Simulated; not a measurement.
A set of 12 reactions (ligand exchange), with CCSD(T)/CBS values in kJ/mol:

```json
{"reaction": "`C[SiH2]N[SiH2]O` + HCl → `O[SiH2]N[SiH2]Cl` + CH₄", "ΔE": "-113.9"}
{"reaction": "`C=C[SiH](C)O` + `N[SiH](O)F` → `C[Si@H](O)N[Si@@H](O)F` + `C=C`", "ΔE": "-79.1"}
{"reaction": "`BBBr` + `O=C[SeH]` → `B[Se]C=O` + `BBr`", "ΔE": "-101.6"}
{"reaction": "`[OH][GeH2][TeH]` + `C[SeH]` → `C[Se][GeH2][OH]` + H₂Te", "ΔE": "2.2"}
{"reaction": "`[SiH3][O][In]([SH])[Br]` + NH₃ → `[NH2][In]([SH])[O][SiH3]` + HBr", "ΔE": "123.1"}
{"reaction": "`[CH3][Al]([OH])[SH]` + `O[SiH3]` → `[OH][Al]([SH])[O][SiH3]` + CH₄", "ΔE": "-159.4"}
{"reaction": "`C[O][Zn][O][SiH3]` + `OC([SiH3])S` → `[SiH3]OC([SiH3])S` + `C[O][Zn][OH]`", "ΔE": "6.4"}
{"reaction": "`N[SiH2][AlH][SeH]` + H–F → `[F][AlH][SeH]` + `N[SiH3]`", "ΔE": "-187.9"}
{"reaction": "`[F][Y]([F])[Cl]` + H–F → `[F][Y]([F])[F]` + HCl", "ΔE": "6.2"}
{"reaction": "`[SiH3][AlH][Cl]` + `BCO` → `BC[O][AlH][Cl]` + SiH₄", "ΔE": "-134.7"}
{"reaction": "`B[SiH](F)CC` + `CCO` → `BOCC` + `CC[SiH2]F`", "ΔE": "-179.7"}
{"reaction": "`NCC[SiH2]F` + `O[Si](O)(O)O` → `O[Si](O)(O)O[SiH2]F` + `CCN`", "ΔE": "-128.9"}
```

Program: an electronic-structure code. Geometries: PBE0-D4/def2-TZVP. ΔE: electronic, gas phase. CCSD(T)/CBS is the MP2 limit (def2-TZVPP, def2-QZVPP) plus CCSD(T) − MP2 in def2-TZVPP, frozen cores. This one scheme is used for every species. DFT in def2-TZVPP. B3LYP here is the variant with VWN-RPA as its local correlation; programs differ in this. Elements past krypton have def2 core potentials. For Br, Ge, In, Se, Te, Y outer-core shells are correlated without core-valence functions, which leaves a few kJ/mol of doubt a bond. Scalar relativity is left out up to krypton. One conformer a species, not always the lowest. Close contacts that the SMILES don't draw, and that count in the energies: O···B 1.68 Å in `BCO`.

**Question.** Give the mean, mean absolute and largest difference (level minus CCSD(T)/CBS, kJ/mol) for: r2SCAN-D4, PBE0-D4, ωB97X-V, ωB97M-V, PBE, r2SCAN, PBE0, B3LYP, HF/def2-TZVPP, SCS-MP2/def2-TZVPP, CCSD/def2-TZVPP, CCSD(T)/def2-TZVPP, HF/def2-QZVPP, CCSD/CBS(def2). (Estimate.)

**Answer.** Computed: 
| level | mean | mean absolute | largest |
| --- | --- | --- | --- |
| r2SCAN-D4 | 0.5 | 2.7 | 9.4 |
| PBE0-D4 | 6.3 | 6.9 | 18.6 |
| ωB97X-V | 0.2 | 2.5 | 9.5 |
| ωB97M-V | -1.0 | 3.4 | -8.1 |
| PBE | 7.7 | 10.6 | 29.1 |
| r2SCAN | 0.7 | 3.0 | 9.6 |
| PBE0 | 6.8 | 7.2 | 20.3 |
| B3LYP | -1.4 | 5.3 | 11.4 |
| HF/def2-TZVPP | -5.6 | 15.6 | -41.4 |
| SCS-MP2/def2-TZVPP | -4.3 | 4.6 | -13.3 |
| CCSD/def2-TZVPP | -1.0 | 2.8 | -4.7 |
| CCSD(T)/def2-TZVPP | -0.5 | 1.6 | -3.9 |
| HF/def2-QZVPP | -6.6 | 16.4 | -43.7 |
| CCSD/CBS(def2) | -0.4 | 2.3 | -6.2 |

The largest T1 diagnostic in the set is 0.017, for `C[O][Zn][OH]` (customary mark 0.02).

CCSD(T)/CBS is a level of theory with its own doubt, and the functionals carry their triple-zeta basis error, so these figures describe this set and don't rank the functionals.

Wall times of runs on species here (2 to 15 atoms): PBE0-D4/def2-TZVPP single point (45 runs), 0.15 to 20 s each on 2 to 4 threads, plus one NVIDIA H100 GPU for 4 of the runs; wB97X-V/def2-TZVPP single point (45 runs), 0.4 to 33 s each on 2 to 4 threads, plus one NVIDIA H100 GPU for 4 of the runs; wB97M-V/def2-TZVPP single point (45 runs), 0.55 to 43 s each on 2 to 4 threads, plus one NVIDIA H100 GPU for 4 of the runs; CCSD(T)/def2-QZVPP single point (13 runs), 0.75 to 49 s each on 2 to 4 threads, plus one NVIDIA H100 GPU for 4 of the runs; CCSD(T)/def2-TZVPP single point (43 runs), 0.25 s to 5.8 min each on 2 to 4 threads, plus one NVIDIA H100 GPU for 9 of the runs; PBE0-D4/def2-TZVP vibrational analysis (34 runs), 1.2 s to 5.1 min each on 2 to 4 threads, plus one NVIDIA H100 GPU for 2 of the runs. They ran on various AMD EPYC, Arm Neoverse and Intel Xeon processors (where recorded). Some hosts and some GPUs were shared, so the times are rough. The program was a development build.
